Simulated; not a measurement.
Correlation energies from several functionals, in hartree. Species: Au+ [Xe] 4f14 5d10; Bh [Rn] 5f14 6d5 7s2. All-electron calculation, non-relativistic Kohn-Sham, r2SCAN, spin-polarised, spherical densities, point nucleus; meta-GGA in the generalised Kohn-Sham scheme. Program: a radial shooting solver on a logarithmic mesh with Libxc functionals. Every spin shell is full or empty, so the densities are truly spherical. Functionals are evaluated on that one density, not self-consistently.

| functional | Au+ | Bh |
|---|---|---|
| PW92 | -8.1754 | -11.541 |
| Wigner | -4.2351 | -5.7074 |
| Chachiyo | -8.0855 | -11.422 |
| PBE | -4.8200 | -6.9797 |
| LYP | -4.2633 | -5.9048 |
| P86 | -5.4081 | -7.8103 |
| PW91 | -5.1686 | -7.4608 |
| AM05 | -7.7044 | -10.945 |
| OP (B88) | -4.1857 | -5.8161 |
| TPSS | -4.8176 | -6.9725 |
| revTPSS | -4.8572 | -7.0226 |
| SCAN | -4.8452 | -7.0461 |
| r2SCAN | -4.8577 | -7.0476 |
| Tao-Mo | -4.7121 | -6.8546 |

Of two timed runs behind this, the shorter took 0.28 s of wall time and the longer 0.42 s, on one thread (processor not recorded).
